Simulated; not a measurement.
`[SiH3]O[CH2][AlH][Cl]` + `C[SiH](N)N` → `C[SiH](N)[AlH][Cl]` + `NCO[SiH3]`  (redistribution)

Gas-phase electronic energies from the program, PBE0-D4/def2-TZVP geometries. CCSD(T)/CBS adds triple-zeta CCSD(T) − MP2 to the extrapolated MP2 energy (def2 sets, frozen cores). DFT in def2-TZVPP. B3LYP here is the variant with VWN-RPA as its local correlation; programs differ in this. Each species was taken in one conformer, which may not be the lowest.

`[SiH3]O[CH2][AlH][Cl]`:

Z-matrix (Å, degrees):
```
Si
Al 1 2.997
O 1 1.627 2 67.1
H 1 1.478 2 131.5 3 98.6
H 1 1.483 2 111.4 3 -109.2
H 1 1.536 2 38.7 3 164.1
Cl 2 2.112 1 115.0 3 130.7
C 2 1.997 1 58.2 3 21.5
H 2 1.579 1 106.9 3 -95.8
H 8 1.096 2 114.1 1 98.3
H 8 1.094 2 112.2 1 -140.1
```

`C[SiH](N)N`:

Cartesian coordinates in Å:
```
C 1.129 1.102 0.083
Si -0.207 -0.112 -0.397
N -1.763 0.121 0.283
N 0.342 -1.648 0.140
H 1.298 1.097 1.163
H 0.846 2.116 -0.212
H 2.077 0.868 -0.411
H -0.451 0.028 -1.866
H -1.917 0.089 1.277
H -2.453 0.678 -0.190
H 1.323 -1.871 0.139
H -0.223 -2.468 -0.007
```

`C[SiH](N)[AlH][Cl]`:

Cartesian coordinates in Å:
```
C -1.360 -0.946 0.396
Si 0.383 -0.379 0.012
N 1.117 0.188 1.476
Al 0.426 1.467 -1.605
Cl -1.005 1.403 -3.157
H -1.956 -0.139 0.826
H -1.347 -1.778 1.106
H -1.856 -1.293 -0.514
H 1.082 -1.558 -0.606
H 1.958 0.742 1.428
H 1.153 -0.424 2.278
H 1.405 2.715 -1.642
```

`NCO[SiH3]`:

```xyz
11

N    -2.018   -0.639    0.198
C    -0.712   -0.223    0.555
O     0.114    0.031   -0.582
Si    1.676    0.529   -0.469
H    -1.995   -1.496   -0.339
H    -2.490    0.067   -0.352
H    -0.246   -1.003    1.167
H    -0.784    0.692    1.155
H     1.774    1.829    0.253
H     2.176    0.679   -1.855
H     2.505   -0.466    0.269
```

```json
{"level": "PBE-D4", "ΔE (kcal/mol)": "20.4"}
{"level": "r2SCAN-D4", "ΔE (kcal/mol)": "24.4"}
{"level": "PBE0-D4", "ΔE (kcal/mol)": "21.2"}
{"level": "ωB97X-V", "ΔE (kcal/mol)": "22.7"}
{"level": "B3LYP", "ΔE (kcal/mol)": "21.4"}
{"level": "HF/def2-TZVPP", "ΔE (kcal/mol)": "20.3"}
{"level": "CCSD/def2-TZVPP", "ΔE (kcal/mol)": "23.2"}
{"level": "SCS-MP2/def2-QZVPP", "ΔE (kcal/mol)": "25.5"}
```

Q: What does CCSD(T)/CBS give? (Best estimate.)

A: The calculation gave: +24.8 kcal/mol. The listed levels differ from it by -4.4, -0.4, -3.6, -2.1, -3.4, -4.5, -1.6, 0.7 kcal/mol.

Largest T1 diagnostic among the species: 0.011.

The D4 term adds +1.5 kcal/mol with B3LYP and +0.7 kcal/mol with PBE0; it sums over pairs of atoms, weighted by their polarisabilities, and B3LYP, whose exchange is more repulsive, gets the larger term. From PBE to PBE0 (25 % exact exchange), in def2-TZVPP and without D4, ΔE moves by +1.0 kcal/mol.

CCSD(T)/CBS has its own doubt, a few kJ/mol and more with outer-core shells, so smaller differences from it don't rank the levels.

Wall-clock times of runs on species here (11 to 12 atoms): PBE-D4/def2-TZVPP single point (4 runs), 2.1 to 3.1 s each; PBE0-D4/def2-TZVPP single point (4 runs), 2.4 to 4.2 s each; wB97X-V/def2-TZVPP single point (4 runs), 6.5 to 11 s each; MP2/def2-QZVPP single point (4 runs), 18 to 27 s each; PBE0-D4/def2-TZVP vibrational analysis (2 runs), 1.8 to 2.6 min each; CCSD(T)/def2-TZVPP single point (4 runs), 1.7 to 7.1 min each. They ran on 2 to 4 threads of Arm Neoverse V1 or Arm Neoverse V2. The hosts were shared, so the times are rough. The program was a development build.
